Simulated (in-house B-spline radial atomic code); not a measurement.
# Response and correlation of Fr⁺

Closed shell [Xe] 4f14 5d10 6s2 6p6. Computed with an all-electron radial atomic-structure program (B-spline basis): Dirac-Hartree-Fock, relativistic RPA (time-dependent Dirac-Hartree-Fock) for the response and second-order many-body perturbation theory for correlation, no-pair Dirac-Coulomb Hamiltonian, finite nucleus, speed of light scaled by 100 (non-relativistic limit).

Command:
```bash
python run_mb.py task.json out
```
Settings (nuclear radius in fm, box in bohr, cutoff in hartree):
```
basis_form          2
Z                   87
core_configuration  [Xe] 4f14 5d10 6s2 6p6
rms_radius          5.6951
mass_number         223
speed_of_light      13703.59991
box_radius          25.846
lmax                7
intervals           65
virtual_cutoff      189225.0
```

Cost of the run: 46 s on 1 thread of Arm Neoverse N1, with other jobs on the host.

| multipole (bohr³, bohr⁵, bohr⁷) | uncoupled | coupled RPA |
| --- | --- | --- |
| dipole | 22.788 | 20.995 |
| quadrupole | 113.84 | 143.22 |
| octupole | 1367.7 | ? |

What is the coupled octupole polarisability?

1936.9 atomic units, +42 % against the uncoupled value.

Which subshells carry the dipole polarisability?

6p3/2 65.4 %, 6p1/2 32.7 %, 5d5/2 0.8 %.

What does the dipole shielding factor come to?

The dipole shielding factor is 0.989, against the exact N/Z = 86/87 = 0.989 of the non-relativistic theorem.

Dipole polarisability at imaginary frequency:

| u (Eh) | α(iu) (bohr³) |
| --- | --- |
| 0 | 20.99 |
| 0.0566 | 20.81 |
| 0.141 | 19.92 |
| 0.283 | 17.31 |
| 0.424 | 14.35 |
| 0.566 | 11.69 |
| 0.849 | 7.902 |
| 1.13 | 5.656 |
| 1.41 | 4.277 |
| 1.98 | 2.74 |
| 2.83 | 1.692 |
| 4.24 | 0.9561 |
| 5.66 | 0.6211 |
| 8.49 | 0.3305 |
| 14.1 | 0.1486 |
| 28.3 | 0.04972 |

What dispersion coefficients follow for two such ions (the dispersion part alone)?

C6 = (3/π)∫α(iu)²du = 219.8 hartree·bohr⁶ and C8 = 7922 hartree·bohr⁸.

Lowest J = 1 odd-parity excitations:

```
energy (eV)  oscillator strength  leading channel  weight
     11.697             8.53e-11     6p3/2 → d3/2   0.491
     13.013             2.45e-07     6p1/2 → s1/2   0.614
     13.283                0.657     6p3/2 → s1/2   0.663
     13.436             1.76e-08     6p1/2 → d3/2     0.5
     15.218                 3.37     6p3/2 → d5/2   0.592
     17.283             2.17e-07     6p1/2 → s1/2   0.515
     17.407                0.174     6p3/2 → s1/2   0.668
     17.417             1.11e-05     6p3/2 → d3/2   0.412
```

Second-order correlation energy by the highest angular momentum of the excited pair (hartree): s -0.0237, p -0.2438, d -0.8605, f -1.888, g -1.569, h -0.5755, i -0.2672, k -0.135.

What is the second-order correlation energy at the partial-wave limit?

The listed waves sum to -5.5625 hartree; extrapolating the increments as (l + 1/2)⁻⁴ gives -5.8384 hartree, -1.85 eV per electron.
